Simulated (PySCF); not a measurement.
Spectra and structures to be paired. Method: PySCF 2.14.0, density-fitted response routines, TDDFT PBE0/def2-SVPD, vertical, gas phase, core orbitals frozen in the response. Geometries: GFN2-xTB; one conformer of each isolated species. Triplets are in the Tamm–Dancoff approximation.

A. `C#C[Si@@H](C)[C@@H](F)C=O` (C5H7FOSi)
B. `C#CC(C)(F)F` (C4H4F2)
C. `O=N` (HNO)
D. `FC(F)CCl` (C2H3ClF2)

Lowest singlet levels (six at most, fewer where fewer were computed) with oscillator strengths:

1. 168 nm (f 0.003); 166 nm (f 0.002); 145 nm (f 0.018); 143 nm (f 0.036); 137 nm (f 0.007); 136 nm (f 0.006); T1 6.61 eV
2. 294 nm (f 0.005); 210 nm (f 0.010); 206 nm (f 0.087); 198 nm (f 0.010); 192 nm (f 0.011); 187 nm (f 0.067); T1 3.60 eV
3. 190 nm (f 0.000); 180 nm (f 0.001); 177 nm (f 0.000); 149 nm (f 0.065); 147 nm (f 0.050); 141 nm (f 0.000); T1 5.26 eV
4. 872 nm (f 0.000); 185 nm (f 0.076); 169 nm (f 0.002); 147 nm (f 0.026); 141 nm (f 0.001); 137 nm (f 0.072); T1 0.34 eV

Question: Which spectrum belongs to which structure?

Answer: 1 = D, 2 = A, 3 = B, 4 = C.
- A: S1 at 4.22 eV, HOMO→LUMO (88%); Löwdin shares by element: HOMO oxygen 49%, carbon 27% or more, hydrogen 8% or more (atoms not listed hold the other 17%); LUMO carbon 44% or more, oxygen 29%, silicon 7% (atoms not listed hold the other 20%); HOMO -7.74 and LUMO -1.38 eV.
- B: S1 at 6.52 eV, HOMO→LUMO (89%), HOMO-1→LUMO+1 (10%); Löwdin shares by element: HOMO carbon 92%; LUMO carbon 74% or more, hydrogen 9% or more (atoms not listed hold the other 17%); HOMO -8.82 and LUMO -0.06 eV; point group Cs, 3 of its 6 listed states under f = 0.0005.
- C: S1 at 1.42 eV, HOMO→LUMO (100%); Löwdin shares by element: HOMO oxygen 49%, nitrogen 40%, hydrogen 11%; LUMO nitrogen 51%, oxygen 44%, hydrogen 5%; HOMO -7.17 and LUMO -3.01 eV; point group Cs, 1 of its 6 listed states under f = 0.0005.
- D: S1 at 7.37 eV, HOMO→LUMO (96%); Löwdin shares by element: HOMO chlorine 79%, carbon 13% or more, hydrogen 4% or more; LUMO chlorine 50%, carbon 31%, fluorine 6% or more; HOMO -9.10 and LUMO -0.01 eV.

Run times: 4 timed runs behind this (TDDFT PBE0/def2-SVPD; inputs of 3 to 15 atoms) took 1 to 54 s of wall time each, on one thread of various Arm Neoverse and Intel Xeon processors (where recorded). Some hosts were shared with other jobs.
